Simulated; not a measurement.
Consider the ligand exchange at the Al–C bond: `C=[C](Cl)[AlH][SiH3]` + `C=N` → `C=[N][AlH][SiH3]` + `C=CCl`.

Computed with an electronic-structure code on PBE0-D4/def2-TZVP structures; ΔE is electronic, products minus reactants. CCSD(T)/CBS adds triple-zeta CCSD(T) − MP2 to the extrapolated MP2 energy (def2 sets, frozen cores). This one scheme is used for every species. Each species was taken in one conformer, which may not be the lowest.

| species | CCSD/def2-TZVPP energy (Eh) |
| --- | --- |
| `C=[C](Cl)[AlH][SiH3]` | -1070.38011 |
| `C=N` | -94.45887 |
| `C=[N][AlH][SiH3]` | -627.32020 |
| `C=CCl` | -537.54444 |

Work out ΔE.

ΔE = (-627.32020) + (-537.54444) − (-1070.38011) − (-94.45887) = -0.02566 Eh = -0.70 eV. CCSD(T)/CBS gives -0.67 eV.

Largest T1 diagnostic among the species: 0.015.

The D4 term adds +0.06 eV with B3LYP and +0.03 eV with PBE0; it sums over pairs of atoms, weighted by their polarisabilities, and B3LYP, whose exchange is more repulsive, gets the larger term. In def2-TZVPP, CCSD(T) changes the Hartree–Fock value by +0.10 eV (the triples alone add +0.02 eV) and MP2 changes it by +0.07 eV.

B3LYP here is the variant with VWN-RPA as its local correlation; programs differ in this.

Wall times of runs on species here (5 to 11 atoms): PBE0-D4/def2-TZVPP single point (4 runs), 0.6 to 2.9 s each; PBE0-D4/def2-TZVP relaxation (4 runs), 4.2 s to 3.9 min each. They ran on 2 to 4 threads of various Arm Neoverse and Intel Xeon processors (where recorded). Some hosts were shared with other jobs. The program was a development build.
